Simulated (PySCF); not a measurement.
C₃H₂F₂O, SMILES FC1(F)C=CO1. Atoms are numbered in the order given.

```xyz
8

F     -1.1380     0.0227     1.0767
C     -0.3531     0.0635     0.0000
F     -1.1380     0.0227    -1.0767
C      0.8160     1.0304     0.0000
C      1.5813    -0.0672     0.0000
O      0.5816    -1.0402     0.0000
H      0.9330     2.1090     0.0000
H      2.6329    -0.3556     0.0000
```
Charge 0, spin multiplicity 1.

The structure is a stationary point at B3LYP-D3(BJ)/def2-SVP.

Computed with PBE/pcSseg-1 run with PySCF.

GIAO shieldings, no solvent; atoms alike by connectivity are averaged. δ = σ(ref) − σ: ¹⁹F against CFCl3 (σ = 133.6 ppm); ¹³C against TMS (σ = 182.0 ppm); ¹⁷O against H2O (σ = 334.3 ppm); ¹H against TMS (σ = 31.49 ppm), references at their B3LYP-D3(BJ)/def2-TZVP geometries, non-relativistic.

Estimate the chemical shifts. (An estimate is asked for; the answer gives what the named calculation found.)


```json
[
 {"nucleus": "¹⁹F", "atoms": "F1, F3", "count": "2", "δ (ppm)": "-127.1"},
 {"nucleus": "¹³C", "atoms": "C5", "count": "1", "δ (ppm)": "171.3"},
 {"nucleus": "¹³C", "atoms": "C2", "count": "1", "δ (ppm)": "137.3"},
 {"nucleus": "¹³C", "atoms": "C4", "count": "1", "δ (ppm)": "113.0"},
 {"nucleus": "¹⁷O", "atoms": "O6", "count": "1", "δ (ppm)": "244.7"},
 {"nucleus": "¹H", "atoms": "H8", "count": "1", "δ (ppm)": "7.63"},
 {"nucleus": "¹H", "atoms": "H7", "count": "1", "δ (ppm)": "5.96"}
]
```
